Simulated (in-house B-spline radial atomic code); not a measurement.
Binding energies in Rn

NIST's tabulated ground configuration is [Xe] 4f14 5d10 6s2 6p6; each binding energy is the energy of the ion with one electron taken from that subshell, relaxed, less that of the parent. Method: Dirac-Kohn-Sham B3LYP, spherical fractional occupations, Fermi nucleus of rms radius 5.6915 fm. Calculated with a radial B-spline atomic code at the basis-set limit. Energies include first-order Breit, QED and recoil terms. Caution: exact exchange at fractional occupations of open shells leaves self-interaction of up to several eV.

```tsv
subshell	X-ray name	binding energy (eV)	-ε (eV)	relaxation (eV)
1s	K	98604	98500.6	-621.0
2s	L1	17991.4	17955.7	-111.8
2p1/2	L2	17351.7	17278.3	-147.2
2p3/2	L3	14609.9	14526.8	-127.1
3s	M1	4434.1	4418.2	-31.8
3p1/2	M2	4128.9	4109.4	-34.6
3p3/2	M3	3510.5	3485.6	-33.3
3d3/2	M4	3017	2982.1	-40.6
3d5/2	M5	2888.2	2851.7	-40.2
4s	N1	1071.9	1061.3	-14.3
4p1/2	N2	935.7	924.6	-14.3
4p3/2	N3	780.5	767.4	-14.7
4d3/2	N4	559.3	545.4	-14.6
4d5/2	N5	530.5	516.0	-14.8
4f5/2	N6	241.1	225.9	-14.9
4f7/2	N7	234.4	218.8	-15.0
5s	O1	213.4	206.4	-7.6
5p1/2	O2	163.2	156.4	-7.3
5p3/2	O3	130.7	123.4	-7.4
5d3/2	O4	57.57	50.96	-6.58
5d5/2	O5	53.2	46.48	-6.62
6s	P1	27.66	23.43	-4.31
6p1/2	P2	15.23	11.42	-3.85
6p3/2	P3	11.43	7.68	-3.74
```

Relaxation = -ε minus the binding energy without Breit, QED and recoil terms. With a density functional, K lines can miss by some tenths of a per cent, more in light atoms. For a density functional the relaxation so defined is negative, because -ε of a Kohn-Sham level is smaller than the binding energy.

Emission lines follow as differences of binding energies, with λ = 12398.42 eV·Å / E:

| line | holes | energy (eV) | wavelength (Å) |
| --- | --- | --- | --- |
| K-L3 | 1s → 2p3/2 | 83994.1 | 0.14761 |
| K-L2 | 1s → 2p1/2 | 81252.3 | 0.15259 |
| K-M3 | 1s → 3p3/2 | 95093.5 | 0.13038 |
| L3-M5 | 2p3/2 → 3d5/2 | 11721.7 | 1.0577 |
| L2-M4 | 2p1/2 → 3d3/2 | 14334.7 | 0.86492 |
| L1-M3 | 2s → 3p3/2 | 14480.9 | 0.85619 |
| L3-M1 | 2p3/2 → 3s | 10175.8 | 1.2184 |
| L2-N4 | 2p1/2 → 4d3/2 | 16792.4 | 0.73834 |
| M5-N7 | 3d5/2 → 4f7/2 | 2653.8 | 4.6719 |
| M4-N6 | 3d3/2 → 4f5/2 | 2775.9 | 4.4665 |

(1) What screening constant σ does Moseley's law, E = (3/4)·13.6057 eV·(Z - σ)², need for K-L3?

Moseley's non-relativistic formula needs a falling, then negative, screening constant for heavy elements, because relativity binds the 1s electron more strongly than the formula allows.

(2) What does it cost to remove both a 3p1/2 and a 4p1/2 electron?

(3) What does it cost to remove both a 3s and a 3d3/2 electron?

(4) What does it cost to remove both a 4f7/2 and a 4f5/2 electron?

Answers

(1) σ = -4.73.

(2) 5107.5 eV, which is 42.89 eV more than the two single binding energies together.

(3) 7534.3 eV, which is 83.17 eV more than the two single binding energies together.

(4) 508.91 eV, which is 33.42 eV more than the two single binding energies together.

Timing: 38 timed runs behind this needed 1.6 to 2.2 s of wall time each (median 1.8 s), on one thread (processor not recorded).
